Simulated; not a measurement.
Spin states of Ti(OH)4, started from a rough parent molecule geometry. Each multiplicity (1, 3) was relaxed separately from this start (or a copy with other small noise):

```xyz
9

Ti     0.0242    -0.0692    -0.0337
O      1.3936    -0.3782    -1.1056
H      2.2963    -0.2094    -1.1748
O      0.5033     0.0701     1.5954
H      0.5500     0.8612     2.1993
O     -0.7265     1.4165    -0.4818
H     -1.2727     1.5490    -1.2547
O     -1.1916    -1.3764    -0.2148
H     -1.5765    -1.8636     0.4706
```

Charge 0. Energies are electronic, without zero-point terms. Runs at multiplicity 5 are not shown (unconverged, doubtful or too high), so this orders the listed states alone. The multiplicity alone is fixed; the spatial state is the one that the search reached.

Give the order of the spin states from PBE0/def2-TZVP (unrestricted).

Singlet < triplet. The singlet lies lowest; the triplet follows 81.4 kcal/mol above it.

```
state    ΔE (kcal/mol)  <S²>  point group                                                           bonding  Hessian
-------  -------------  ----  -----------  ----------------------------------------------------------------  -------
singlet            0.0  0.00           C1                                           same bonds, tetrahedral  minimum
triplet           81.4  2.01           C1  same bonds, four-coordinate with largest angles of 124° and 115°  minimum
```

- singlet: distances Ti1–O2 1.805 Å, Ti1–O4 1.801 Å, Ti1–O6 1.801 Å, Ti1–O8 1.798 Å; angles at Ti1 107, 108, 110, 110, 110, 111°.
- triplet: distances Ti1–O2 2.020 Å, Ti1–O4 1.799 Å, Ti1–O6 2.017 Å, Ti1–O8 1.807 Å; angles at Ti1 64, 111, 113, 114, 115, 124°.
